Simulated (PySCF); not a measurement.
Spectrum to structure. Level of theory: PySCF 2.14.0, density-fitted response routines, TDDFT B3LYP/def2-SVPD, vertical, gas phase, core orbitals frozen in the response. Geometries: GFN2-xTB, one conformer each.

| state | E (eV) | f | main configurations (H = HOMO, L = LUMO) |
| --- | --- | --- | --- |
| S1 | 3.80 | 0.218 | H→L (95%) |
| S2 | 4.66 | 0.033 | H-1→L (94%) |
| S3 | 5.14 | 0.043 | H→L+1 (84%) |
| S4 | 5.36 | 0.037 | H→L+2 (70%), H→L+3 (14%), H-2→L (9%) |
| S5 | 5.55 | 0.0010 | H→L+3 (64%), H-2→L (25%) |
| S6 | 5.79 | 0.033 | H→L+4 (38%), H-2→L (25%), H→L+3 (16%) |
| S7 | 6.07 | 0.0086 | H→L+5 (47%), H→L+4 (45%) |
| S8 | 6.11 | 0.0004 | H-3→L (96%) |

Triplets computed (Tamm–Dancoff): 2.30, 3.99, 4.16 eV.

Orbital energies (eV): HOMO-3 -9.00, HOMO-2 -8.08, HOMO-1 -7.13, HOMO -5.80, LUMO -1.68, LUMO+1 0.20, LUMO+2 0.45.

**Question.** Which structure fits? All have the formula C7H9P.
A. `C1=CP(C2CC2)C=C1`
B. `Cc1pccc(C)c1`
C. `C=CC1=CC=C(C)P1`

**Answer.** C. Its S1, at 3.80 eV, is the lowest among the candidates; the nearest of the others has S1 at 4.45 eV. S1 is HOMO→LUMO (95%). Löwdin shares by element: HOMO carbon 65% or more (atoms not listed hold the other 35%); LUMO carbon 57% or more (atoms not listed hold the other 43%). At the same level the other candidates give, for their lowest levels:
- `Cc1ccpc(C)c1`: 4.60 eV (f 0.013); 4.97 eV (f 0.136); 5.03 eV (f 0.020); 5.30 eV (f 0.000); 5.78 eV (f 0.283); T1 3.19 eV; HOMO -6.48, LUMO -1.37 eV
- `c1ccp(C2CC2)c1`: 4.45 eV (f 0.031); 4.66 eV (f 0.092); 5.86 eV (f 0.064); 5.87 eV (f 0.002); 6.21 eV (f 0.010); T1 2.93 eV; HOMO -6.39, LUMO -1.40 eV

Conformer computed: `[CH2:1]=[CH:2][c:3]1[cH:4][cH:5][c:6]([CH3:7])[pH:8]1`: C1–C2–C3–C4 -176°.

Time and hardware: 3 timed runs behind this (TDDFT B3LYP/def2-SVPD; inputs of 17 atoms) took 29 to 72 s of wall time each, on one thread of AMD EPYC 9R14 or Arm Neoverse N1 (where recorded). Some hosts were shared, so the times are rough.
